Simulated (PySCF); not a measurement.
HO₃S, charge -1, singlet, geometry from GFN2-xTB (a state made from the parent by changing its charge); PBE0/def2-SVP in PySCF.

Input for PySCF:
```python
from pyscf import gto, scf, dft

mol = gto.M(
    atom='''
O    -0.303377    1.370941    0.149168
S    -0.226821   -0.026027   -0.351222
O    -0.985288   -0.963442    0.499675
O     1.517162   -0.401131   -0.007775
H     1.801154    0.365486    0.491011
''',
    basis='def2-svp',
    charge=-1,
    spin=0,
    verbose=4,
)

mf = dft.RKS(mol)
mf.xc = 'pbe0'
mf.diis = False
mf.damp = 0.3
mf.diis_start_cycle = 200
mf.max_cycle = 150
mf.kernel()
```

What the program printed (banner, timings and long lists left out):

```
PySCF version 2.14.0

[INPUT] verbose = 4
[INPUT] num. atoms = 5
[INPUT] num. electrons = 42
[INPUT] charge = -1
[INPUT] spin (= nelec alpha-beta = 2S) = 0
[INPUT] symmetry False subgroup None
[INPUT] Mole.unit = angstrom
[INPUT] Symbol           X                Y                Z      unit          X                Y                Z       unit  Magmom
[...]
nuclear repulsion = 180.194188301284
number of shells = 29
number of NR pGTOs = 115
number of NR cGTOs = 65
basis = def2-svp
ecp = {}

******** <class 'pyscf.dft.rks.RKS'> ********
method = RKS
initial guess = minao
damping factor = 0.3
level_shift factor = 0
DIIS disabled
SCF conv_tol = 1e-09
SCF conv_tol_grad = None
SCF max_cycles = 150
direct_scf = True
direct_scf_tol = 1e-13
XC library pyscf.dft.libxc version 7.1.2
    S. Lehtola, C. Steigemann, M. J. T. Oliveira, and M. A. L. Marques,  SoftwareX 7, 1–5 (2018)
XC functionals = pbe0
    C. Adamo and V. Barone,  J. Chem. Phys. 110, 6158 (1999)
    M. Ernzerhof and G. E. Scuseria,  J. Chem. Phys. 110, 5029 (1999)
radial grids:
    Treutler-Ahlrichs [JCP 102, 346 (1995); DOI:10.1063/1.469408] (M4) radial grids

becke partition: Becke, JCP 88, 2547 (1988); DOI:10.1063/1.454033
pruning grids: <function nwchem_prune>
grids dens level: 3
symmetrized grids: False
atomic radii adjust function: <function treutler_atomic_radii_adjust>
small_rho_cutoff = 0
Set gradient conv threshold to 3.16228e-05
Initial guess from minao.
tot grids = 70936
init E= -624.338524145605
[...]
cycle= 1 E= -623.490825643689  delta_E= 0.848  |g|= 1.24  |ddm|= 2.87
[...]
cycle= 2 E= -623.593515324255  delta_E= -0.103  |g|= 0.987  |ddm|= 1.69
[...]
cycle= 3 E= -623.656105842973  delta_E= -0.0626  |g|= 0.799  |ddm|= 1.39
[...]
cycle= 4 E= -623.683278496923  delta_E= -0.0272  |g|= 0.707  |ddm|= 1.19
[...]
cycle= 5 E= -623.702381108732  delta_E= -0.0191  |g|= 0.63  |ddm|= 1.08
[...]
cycle= 6 E= -623.702942539  delta_E= -0.000561  |g|= 0.626  |ddm|= 1.02
[...]
cycle= 7 E= -623.704460554019  delta_E= -0.00152  |g|= 0.618  |ddm|= 1.03
[...]
cycle= 8 E= -623.691023568383  delta_E= 0.0134  |g|= 0.67  |ddm|= 1.07
[...]
cycle= 9 E= -623.683121989606  delta_E= 0.0079  |g|= 0.699  |ddm|= 1.14
[...]
cycle= 10 E= -623.655803990225  delta_E= 0.0273  |g|= 0.791  |ddm|= 1.25
[...]
cycle= 11 E= -623.640005273739  delta_E= 0.0158  |g|= 0.839  |ddm|= 1.36
[...]
cycle= 12 E= -623.58827383773  delta_E= 0.0517  |g|= 0.98  |ddm|= 1.53
[...]
cycle= 13 E= -623.562984746858  delta_E= 0.0253  |g|= 1.04  |ddm|= 1.69
[...]
cycle= 14 E= -623.455543560195  delta_E= 0.107  |g|= 1.27  |ddm|= 1.95
[...]
cycle= 15 E= -623.416881581634  delta_E= 0.0387  |g|= 1.35  |ddm|= 2.19
[...]
cycle= 16 E= -623.163716348599  delta_E= 0.253  |g|= 1.73  |ddm|= 2.61
[...]
cycle= 17 E= -623.104516395762  delta_E= 0.0592  |g|= 1.82  |ddm|= 2.98
[...]
cycle= 18 E= -622.436991829692  delta_E= 0.668  |g|=  2.5  |ddm|= 3.71
[...]
cycle= 19 E= -622.327654444318  delta_E= 0.109  |g|= 2.64  |ddm|=  4.3
[...]
cycle= 20 E= -620.569327164889  delta_E= 1.76  |g|= 3.62  |ddm|= 5.52
[...]
cycle= 21 E= -619.940653998258  delta_E= 0.629  |g|= 4.13  |ddm|= 6.44
[...]
cycle= 22 E= -613.314522789303  delta_E= 6.63  |g|= 5.24  |ddm|= 8.69
[...]
cycle= 23 E= -588.160621925026  delta_E= 25.2  |g|= 8.61  |ddm|= 13.7
[...]
cycle= 24 E= -588.015602788306  delta_E= 0.145  |g|= 7.11  |ddm|= 16.2
[...]
cycle= 25 E= -568.137816597373  delta_E= 19.9  |g|= 9.12  |ddm|= 19.5
[...]
cycle= 26 E= -581.11157096358  delta_E=  -13  |g|= 7.25  |ddm|= 20.1
[...]
cycle= 27 E= -571.583531114738  delta_E= 9.53  |g|= 8.75  |ddm|= 20.3
[...]
cycle= 28 E= -581.85474256748  delta_E= -10.3  |g|= 7.26  |ddm|= 20.2
[...]
cycle= 29 E= -570.833876500721  delta_E=   11  |g|= 8.76  |ddm|= 20.1
[...]
cycle= 30 E= -581.82288666092  delta_E=  -11  |g|= 7.26  |ddm|= 20.1
[...]
cycle= 31 E= -570.835823504105  delta_E=   11  |g|= 8.76  |ddm|= 20.1
[...]
cycle= 32 E= -581.802776128781  delta_E=  -11  |g|= 7.26  |ddm|= 20.1
[...]
[...]
[...]
cycle= 100 E= -581.800556761299  delta_E=  -11  |g|= 7.26  |ddm|= 20.1
[...]
cycle= 101 E= -570.827379374681  delta_E=   11  |g|= 8.76  |ddm|= 20.1
[...]
cycle= 102 E= -581.800556761299  delta_E=  -11  |g|= 7.26  |ddm|= 20.1
[...]
cycle= 103 E= -570.827379374681  delta_E=   11  |g|= 8.76  |ddm|= 20.1
[...]
cycle= 104 E= -581.800556761297  delta_E=  -11  |g|= 7.26  |ddm|= 20.1
[...]
cycle= 105 E= -570.827379374681  delta_E=   11  |g|= 8.76  |ddm|= 20.1
[...]
cycle= 106 E= -581.800556761298  delta_E=  -11  |g|= 7.26  |ddm|= 20.1
[...]
cycle= 107 E= -570.827379374679  delta_E=   11  |g|= 8.76  |ddm|= 20.1
[...]
cycle= 108 E= -581.8005567613  delta_E=  -11  |g|= 7.26  |ddm|= 20.1
[...]
cycle= 109 E= -570.827379374679  delta_E=   11  |g|= 8.76  |ddm|= 20.1
[...]
cycle= 110 E= -581.800556761299  delta_E=  -11  |g|= 7.26  |ddm|= 20.1
[...]
cycle= 111 E= -570.827379374678  delta_E=   11  |g|= 8.76  |ddm|= 20.1
[...]
cycle= 112 E= -581.800556761297  delta_E=  -11  |g|= 7.26  |ddm|= 20.1
[...]
cycle= 113 E= -570.827379374681  delta_E=   11  |g|= 8.76  |ddm|= 20.1
[...]
cycle= 114 E= -581.800556761299  delta_E=  -11  |g|= 7.26  |ddm|= 20.1
[...]
cycle= 115 E= -570.827379374681  delta_E=   11  |g|= 8.76  |ddm|= 20.1
[...]
cycle= 116 E= -581.800556761299  delta_E=  -11  |g|= 7.26  |ddm|= 20.1
[...]
cycle= 117 E= -570.827379374682  delta_E=   11  |g|= 8.76  |ddm|= 20.1
[...]
cycle= 118 E= -581.800556761299  delta_E=  -11  |g|= 7.26  |ddm|= 20.1
[...]
cycle= 119 E= -570.827379374679  delta_E=   11  |g|= 8.76  |ddm|= 20.1
[...]
cycle= 120 E= -581.800556761299  delta_E=  -11  |g|= 7.26  |ddm|= 20.1
[...]
cycle= 121 E= -570.827379374679  delta_E=   11  |g|= 8.76  |ddm|= 20.1
[...]
cycle= 122 E= -581.800556761298  delta_E=  -11  |g|= 7.26  |ddm|= 20.1
[...]
cycle= 123 E= -570.82737937468  delta_E=   11  |g|= 8.76  |ddm|= 20.1
[...]
cycle= 124 E= -581.800556761298  delta_E=  -11  |g|= 7.26  |ddm|= 20.1
[...]
cycle= 125 E= -570.82737937468  delta_E=   11  |g|= 8.76  |ddm|= 20.1
[...]
cycle= 126 E= -581.800556761297  delta_E=  -11  |g|= 7.26  |ddm|= 20.1
[...]
cycle= 127 E= -570.827379374682  delta_E=   11  |g|= 8.76  |ddm|= 20.1
[...]
cycle= 128 E= -581.8005567613  delta_E=  -11  |g|= 7.26  |ddm|= 20.1
[...]
cycle= 129 E= -570.82737937468  delta_E=   11  |g|= 8.76  |ddm|= 20.1
[...]
cycle= 130 E= -581.800556761299  delta_E=  -11  |g|= 7.26  |ddm|= 20.1
[...]
cycle= 131 E= -570.82737937468  delta_E=   11  |g|= 8.76  |ddm|= 20.1
[...]
cycle= 132 E= -581.800556761297  delta_E=  -11  |g|= 7.26  |ddm|= 20.1
[...]
cycle= 133 E= -570.827379374681  delta_E=   11  |g|= 8.76  |ddm|= 20.1
[...]
cycle= 134 E= -581.800556761299  delta_E=  -11  |g|= 7.26  |ddm|= 20.1
[...]
cycle= 135 E= -570.827379374682  delta_E=   11  |g|= 8.76  |ddm|= 20.1
[...]
cycle= 136 E= -581.800556761299  delta_E=  -11  |g|= 7.26  |ddm|= 20.1
[...]
cycle= 137 E= -570.82737937468  delta_E=   11  |g|= 8.76  |ddm|= 20.1
[...]
cycle= 138 E= -581.800556761299  delta_E=  -11  |g|= 7.26  |ddm|= 20.1
[...]
cycle= 139 E= -570.82737937468  delta_E=   11  |g|= 8.76  |ddm|= 20.1
[...]
cycle= 140 E= -581.800556761297  delta_E=  -11  |g|= 7.26  |ddm|= 20.1
[...]
cycle= 141 E= -570.827379374681  delta_E=   11  |g|= 8.76  |ddm|= 20.1
[...]
cycle= 142 E= -581.800556761298  delta_E=  -11  |g|= 7.26  |ddm|= 20.1
[...]
cycle= 143 E= -570.827379374684  delta_E=   11  |g|= 8.76  |ddm|= 20.1
[...]
cycle= 144 E= -581.800556761298  delta_E=  -11  |g|= 7.26  |ddm|= 20.1
[...]
cycle= 145 E= -570.827379374682  delta_E=   11  |g|= 8.76  |ddm|= 20.1
[...]
cycle= 146 E= -581.800556761301  delta_E=  -11  |g|= 7.26  |ddm|= 20.1
[...]
cycle= 147 E= -570.827379374681  delta_E=   11  |g|= 8.76  |ddm|= 20.1
[...]
cycle= 148 E= -581.800556761298  delta_E=  -11  |g|= 7.26  |ddm|= 20.1
[...]
cycle= 149 E= -570.827379374683  delta_E=   11  |g|= 8.76  |ddm|= 20.1
[...]
cycle= 150 E= -581.8005567613  delta_E=  -11  |g|= 7.26  |ddm|= 20.1
SCF not converged.
SCF energy = -581.8005567613
```

Convergence was not reached.
